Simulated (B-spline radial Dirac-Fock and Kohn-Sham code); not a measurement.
## Scattering functions of Ra³⁵⁺

System: radium as Ra³⁵⁺, 1s2 2s2 2p6 3s2 3p6 3d10 4s2 4p6 4d10 4f7.

The computed values come from an atomic code on a B-spline grid: configuration-average Dirac-Fock orbitals. f₀ is the Fourier transform of the spherical electron density, S the Waller-Hartree incoherent function, and s = sin θ/λ. The electron scattering factor follows from the Mott-Bethe formula f_e = 0.023934 Å⁻¹·(Z − f₀)/s².

| s (Å⁻¹) | f₀ | S | f_e (Å) |
| --- | --- | --- | --- |
| 0 | 53.000 | 0.000 | – |
| 0.1 | 52.707 | 0.216 | 84.470 |
| 0.12 | 52.579 | 0.310 | 58.872 |
| 0.14 | 52.428 | 0.420 | 43.437 |
| 0.18 | 52.060 | 0.690 | 26.549 |
| 0.21 | 51.727 | 0.933 | 19.686 |
| 0.26 | 51.067 | 1.410 | 13.076 |
| 0.31 | 50.284 | 1.972 | 9.393 |
| 0.38 | 48.999 | 2.884 | 6.464 |
| 0.45 | 47.519 | 3.917 | 4.785 |
| 0.55 | 45.131 | 5.550 | 3.392 |
| 0.66 | 42.241 | 7.477 | 2.514 |
| 0.8 | 38.366 | 9.993 | 1.856 |
| 0.97 | 33.697 | 12.975 | 1.381 |
| 1.18 | 28.458 | 16.385 | 1.023 |
| 1.42 | 23.604 | 19.873 | 0.764 |
| 1.72 | 19.332 | 23.717 | 0.556 |
| 2.09 | 16.123 | 27.815 | 0.394 |
| 2.52 | 13.808 | 31.738 | 0.280 |
| 3.05 | 11.527 | 35.441 | 0.197 |
| 3.69 | 9.054 | 38.694 | 0.139 |
| 4.47 | 6.824 | 41.576 | 0.097 |
| 5.41 | 5.352 | 44.120 | 0.068 |

f₀ starts at the number of electrons, 53, and has fallen to half at s ≈ 1.28 Å⁻¹. The sum of ⟨r²⟩ over the electrons is 3.990 bohr². For an ion f_e diverges as s goes to zero, because of the net charge.
